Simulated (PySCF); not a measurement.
Static response to an electric field

CH4BF3GeO2.
SMILES with atom numbers: `[OH:1][B:2]([OH:3])[GeH2:4][C:5]([F:6])([F:7])[F:8]` (hydrogens: H9 on O1; H10 on O3; H11, H12 on Ge4)

Structure used (PBE0-D3(BJ)/def2-SVP), in Å, numbered top down from 1:
```xyz
12
CH4BF3GeO2 angstrom
O      1.1993    1.5561    0.4173
B      1.3860    0.3713   -0.2119
O      2.5307    0.1324   -0.8868
Ge    -0.0678   -1.1119   -0.1390
C     -1.7628   -0.0961    0.2115
F     -2.7864   -0.8250    0.6536
F     -2.1797    0.5693   -0.8730
F     -1.5257    0.8531    1.1668
H      0.3438    1.6341    0.8573
H      3.1353    0.8858   -0.8419
H     -0.3029   -1.9251   -1.4190
H      0.0690   -2.0721    1.0554
```

Level: CAM-B3LYP/def2-SVPD (PySCF), static field, nuclei fixed, core orbitals frozen in the response. The polarisability tensor in these axes (au):

```
x   73.84  3.75 -3.91
y    3.75 68.90  2.20
z   -3.91  2.20 60.24
```

Q: Diagonalise the tensor; give its mean and Δα, where Δα² is half the sum of the squared differences of the eigenvalues.

A: Principal values 58.24, 68.48 and 76.26 au; mean 67.66 au = 10.03 Å³ = 11.16 × 10⁻⁴⁰ C²·m²/J; Δα = 15.65 au (23 % of the mean).

Q: What is the dipole moment, and where does it point?

A: (1.79, 0.00, 0.12) D, 1.80 D in size, pointing from the negative to the positive side. Measured along this direction, the outermost atoms are F6 at the negative end and H10 at the positive end.

Q: Rayleigh depolarisation ratio (linearly polarised light, static tensor)?

A: ρ = 3Δα²/(45ᾱ² + 4Δα²) = 734.9/(206012 + 979.8) = 0.00355.

Q: Sum over states: ᾱ = Σ f/ω², ω in Eh. What share falls to these 10 lowest TDDFT singlets (eV, f)? 6.95, 0.0251; 7.75, 0.0928; 7.94, 0.0330; 8.25, 0.0133; 8.65, 0.0140; 8.67, 0.0244; 8.73, 0.0475; 8.76, 0.0107; 8.87, 0.1029; 9.01, 0.0787.

A: They add up to 4.69 au, 6.9 % of the 67.66 au; the largest single term is 1.14 au, from the state at 7.75 eV. Terms in order: 0.39, 1.14, 0.39, 0.14, 0.14, 0.24, 0.46, 0.10, 0.97, 0.72 au. Higher excitations give the rest. The strengths listed sum to 0.443.

Q: Along which axes do the principal values lie, and how far do the nuclei extend along each?

A: Largest value along (0.90, 0.41, -0.16), where the nuclei span 6.26 Å; middle along (-0.32, 0.86, 0.38), 3.79 Å; least along (0.30, -0.29, 0.91), 3.20 Å. The response follows the extents in order.

Q: What are the principal values of the traceless quadrupole moment, Θ = ½Σq(3rr − r²1), about the centre of nuclear charge?

A: -3.85, -0.11, 3.96 D·Å. The values depend on the origin, since the dipole doesn't vanish. The electronic extent ⟨r²⟩ about the same centre is 1357 bohr², a root-mean-square distance of 2.05 Å for the 90 electrons.

Q: Refractivity n − 1 of an ideal gas of it at 500 K and 1 atm, from the electronic α?

A: N = p/kT = 1.4678 × 10¹⁹ cm⁻³, so n − 1 = 2π × N × 10.03 × 10⁻²⁴ cm³ = 925 × 10⁻⁶ at long wavelengths, for an ideal gas.

Geometry: PBE0-D3(BJ)/def2-SVP, one conformer, isolated molecule. The calculation is non-relativistic, for germanium too.

The TDDFT CAM-B3LYP/def2-SVPD run behind this (12 atoms in its input) took 8.2 min (wall time) on one thread of Intel Xeon at 2.5 GHz, with a peak memory of 1.1 GiB. The host was shared with other jobs, which can slow a run.
